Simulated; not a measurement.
Electron density at the nucleus (e/bohr^3) across the periodic table, neutral atoms in their NIST ground configurations, period by period with the f blocks last; some elements are not shown. Calculated with a radial shooting solver on a logarithmic mesh with Libxc functionals: scalar-relativistic Kohn-Sham, r2SCAN, spin-polarised, spherical densities, finite nucleus; open shells are filled with parallel spins first (spin-orbit coupling, left out, can overturn this in heavy ions); meta-GGA in the generalised Kohn-Sham scheme; Fermi nuclear charge, rms radius of each element as measured or else 0.836 A^(1/3) + 0.57 fm.

He 3.67
Li 14  Be 35.9  B 73.1  C 130  N 211  O 321  F 465  Ne 647
Mg 1.16e+03  Al 1.5e+03  Si 1.91e+03  P 2.39e+03  S 2.95e+03  Cl 3.6e+03  Ar 4.35e+03
K 5.21e+03  Ca 6.19e+03  Sc 7.29e+03  Ti 8.54e+03  V 9.94e+03  Cr 1.15e+04  Mn 1.33e+04  Fe 1.52e+04  Co 1.74e+04  Ni 1.98e+04  Cu 2.24e+04  Zn 2.53e+04  Ga 2.85e+04  Ge 3.21e+04  As 3.6e+04  Se 4.02e+04  Br 4.5e+04  Kr 5.01e+04
Rb 5.58e+04  Sr 6.19e+04  Zr 7.61e+04  Nb 8.4e+04  Mo 9.26e+04  Tc 1.02e+05  Ru 1.12e+05  Rh 1.24e+05  Pd 1.36e+05  Ag 1.49e+05  Cd 1.64e+05  In 1.79e+05  Sn 1.96e+05  Sb 2.15e+05  Te 2.35e+05  I 2.57e+05  Xe 2.8e+05
Cs 3.06e+05  Ba 3.34e+05  Lu 1.18e+06  Hf 1.28e+06  Ta 1.39e+06  W 1.52e+06  Re 1.65e+06  Os 1.79e+06  Ir 1.95e+06  Pt 2.12e+06  Au 2.3e+06  Hg 2.5e+06  Tl 2.72e+06  Pb 2.95e+06  Bi 3.21e+06  Po 3.49e+06  At 3.81e+06  Rn 4.09e+06
Fr 4.46e+06  Ra 4.85e+06  Lr 1.78e+07  Rf 1.95e+07  Db 2.14e+07  Sg 2.34e+07  Bh 2.57e+07  Hs 2.82e+07
La 3.65e+05  Ce 3.98e+05  Pr 4.33e+05  Pm 5.14e+05  Sm 5.57e+05  Eu 6.05e+05  Gd 6.58e+05  Dy 7.77e+05  Ho 8.47e+05  Er 9.19e+05  Tm 1e+06  Yb 1.08e+06
Ac 5.31e+06  Th 5.73e+06  Pa 6.3e+06  U 6.76e+06  Np 7.46e+06  Pu 8.02e+06  Am 8.75e+06  Cm 9.65e+06  Bk 1.05e+07  Cf 1.15e+07  Es 1.26e+07  Fm 1.37e+07  Md 1.5e+07  No 1.64e+07

Time and hardware: 103 timed runs behind this took 0.07 to 3.5 s of wall time each (median 0.21 s), on one thread (processor not recorded).
